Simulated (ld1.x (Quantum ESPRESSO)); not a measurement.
# Pseudopotential generation for C: PAW, PBE, scalar-relativistic.

```
Element                 : C (Z = 6)
Generator               : ld1.x (Quantum ESPRESSO) 7.5
Type                    : PAW
Functional              : PBE
Relativity              : scalar-relativistic
Frozen core             : [He]
Valence charge          : 4
Reference configuration : 2s2 2p2
Partial waves           : 2s (bound): rcut 0.65, rcutus 0.85 bohr; 2s channel at 3.85 Ry: rcut 0.65, rcutus 0.85 bohr; 2p (bound): rcut 1.40, rcutus 1.45 bohr; 2p channel at 2.65 Ry: rcut 1.40, rcutus 1.45 bohr; 3d channel at -0.1 Ry: rcut 1.20, rcutus 1.40 bohr; 3d channel at 1.9 Ry: rcut 1.20, rcutus 1.40 bohr
Local potential         : all-electron potential smoothed inside 0.75 bohr (lloc = -1)
Core correction         : Bessel-smoothed model core inside 0.70 bohr
Augmentation charge     : BESSEL, radius 0.70 bohr
```

All-electron outer shells of the reference configuration (PBE, scalar-relativistic, ld1.x):

```csv
shell,level (eV),outermost node (bohr),outermost maximum (bohr)
1s,-273.38,–,0.17
2s,-13.75,0.38,1.22
2p,-5.29,–,1.20
```

Does this generation succeed?

No. ld1.x (Quantum ESPRESSO) 7.5 stopped with "new_paw_hamiltonian: negative rho": the spherical valence density built from the smooth waves and the augmentation charge turned negative at some radius.

Cost: the calculation behind this lasted 0.68 s of wall time on one thread (processor not recorded).
